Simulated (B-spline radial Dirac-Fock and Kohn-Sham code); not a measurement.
Method: ΔSCF Dirac-Fock with Breit, self-energy and vacuum polarisation, finite nucleus, configuration average. Computed with a radial finite-basis atomic code. Free neutral atoms.

**Question.** Order these X-ray lines by photon energy, lowest first.
A. Tb Lβ6
B. Sn Lβ1
C. Dy Lβ1
D. Gd Lγ3
E. Sm Lβ4
F. Lr Mα1

**Answer.** B (3663.8 eV), F (4220.8 eV), E (6197.2 eV), A (7109.2 eV), C (7249.5 eV), D (8101.4 eV).
